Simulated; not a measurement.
The mean radii <r> (bohr) of the occupied orbitals of an atom or ion are listed with their occupations. Method: Dirac Kohn-Sham, PBE, spin-unpolarised, spherical densities, point nucleus; computed with a radial shooting solver on a logarithmic mesh with Libxc functionals.

| orbital | occ. | <r> |
|---|---|---|
| 1s1/2 | 2 | 0.01432 |
| 2s1/2 | 2 | 0.05941 |
| 2p1/2 | 2 | 0.04832 |
| 2p3/2 | 4 | 0.05815 |
| 3s1/2 | 2 | 0.1545 |
| 3p1/2 | 2 | 0.1455 |
| 3p3/2 | 4 | 0.1632 |
| 3d3/2 | 4 | 0.1410 |
| 3d5/2 | 6 | 0.1463 |
| 4s1/2 | 2 | 0.3374 |
| 4p1/2 | 2 | 0.3365 |
| 4p3/2 | 4 | 0.3724 |
| 4d3/2 | 4 | 0.3710 |
| 4d5/2 | 6 | 0.3819 |
| 4f5/2 | 6 | 0.3761 |
| 4f7/2 | 8 | 0.3816 |
| 5s1/2 | 2 | 0.7145 |
| 5p1/2 | 2 | 0.7476 |
| 5p3/2 | 4 | 0.8272 |
| 5d3/2 | 4 | 0.9417 |
| 5d5/2 | 6 | 0.9706 |
| 6s1/2 | 1 | 1.574 |
| 6p1/2 | 2 | 1.754 |
| 6p3/2 | 4 | 1.961 |
| 7s1/2 | 2 | 3.690 |
| 7p1/2 | 0.333333 | 4.361 |
| 7p3/2 | 0.666667 | 4.814 |

Name the element and its charge. Open shells, if any, are shared by 2j + 1.

Answer. Z = 89, actinium, charge +1: Ac+ in [Xe] 4f14 5d10 6s1 6p6 7s2 7p1. The 1s radius gives Z: for a bare nucleus <r> = (2 gamma + 1)/(2Z) with gamma = sqrt(1 - (Z/c)^2), 0.01416 bohr for Z = 89, and screening makes it slightly larger (0.01432 here). The occupations add up to 88, and the charge is Z minus that.

Time and hardware: the run behind this took 0.23 s on one thread (processor not recorded).
